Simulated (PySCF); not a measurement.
Zn(OH) (HOZn), SMILES [OH][Zn+], charge +1. Heavy atoms are numbered as in [Zn+:1][OH:2]. Hydrogens are named by the atom that carries them.

Geometry optimised at B3LYP-D3(BJ)/def2-TZVP. The spin state was assumed, not searched. The isomer is the one that the SMILES or the coordinates give; other isomers of the formula were not compared.

Calculation: B3LYP/def2-TZVPD run with PySCF.

ESP charges are fitted to the potential on shells at 1.4 to 2.0 van der Waals radii. Atomic charges (e), one atom of each kind:

| atom | ESP fit | meta-Löwdin | IAO |
|---|---|---|---|
| Zn1 | 1.28 | ___ | 1.47 |
| O2 (OH) | -0.62 | ___ | -0.88 |
| H on O2 | 0.34 | ___ | 0.40 |

Q: Complete the blanks. (Estimate from the structure and the level; the computed values follow.)

A: 
- Zn1, meta-Löwdin: 1.43
- O2 (OH), meta-Löwdin: -0.81
- H on O2, meta-Löwdin: 0.38
